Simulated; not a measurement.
`[Br][Al]1[NH][SiH2]1`. The species carries charge 0 and has multiplicity 1.

```xyz
7

Br   -2.982   -0.235    1.935
Al   -1.168    0.116    0.666
N     0.253   -0.829    0.209
Si    0.613    0.662   -0.668
H     0.784   -1.686    0.260
H     0.664    0.567   -2.155
H     1.836    1.405   -0.247
```

Problem. What are the harmonic wavenumbers in cm⁻¹ at PBE0-D4/def2-TZVP (finite differences of forces, unscaled)? (Estimate.)

Solution. Computed: 114, 126, 266, 421, 522, 569, 661, 664, 743, 890, 953, 1010, 2184, 2186, 3604.

Problem. Is this a minimum?

Solution. Yes, all 15 modes are real.

Problem. Give the ideal-gas thermochemistry at 298.15 K and 1 bar (rigid rotor, harmonic oscillator; point group Cs, symmetry number 1).

Solution. Zero-point energy 89.2 kJ/mol; H(298) − E = 107.0 kJ/mol; entropy 333.2 J/(mol·K), of which translation 171.5, rotation 115.1, vibration 46.7; G(298) − E = 7.7 kJ/mol.

Wall times of runs on this molecule (7 atoms): PBE0-D4/def2-TZVP relaxation, 37 s; PBE0-D4/def2-TZVP vibrational analysis, 2.8 min. They ran on 2 threads of Arm Neoverse V1. The hosts were shared, so the times are rough. The program was a development build.
